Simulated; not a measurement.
Someone proposes this structure and relaxes it. Si(O)H2, start shape: trigonal planar.

```xyz
4

Si    -0.0435     0.0000     0.0000
O      1.5578     0.0000     0.0000
H     -0.7572     1.2362     0.0000
H     -0.7572    -1.2362     0.0000
```
Charge 0, spin multiplicity 1.

### Question
Where does a relaxation with frozen-core CCSD(T)/def2-TZVP, restricted take it?

### Answer
After 5 energy evaluations the energy has fallen by 4.96 kcal/mol and the intended bonds are there, in a shape that is trigonal planar. The end point (C2v): minimum.

Final distances Si1–O2 1.526 Å, Si1–H3 1.480 Å, Si1–H4 1.480 Å; angles at Si1 112, 124, 124°.

The T1 diagnostic is 0.022, a warning sign for a single-reference method. Bonds are judged by distance (1.2 times the sum of covalent radii, 1.32 for bridging hydrogen, 1.5 where pieces are held stiffly; atoms across a flat four-ring of two O, N, S or halogen bridges, and doubly bridged s-block atoms, are not joined).
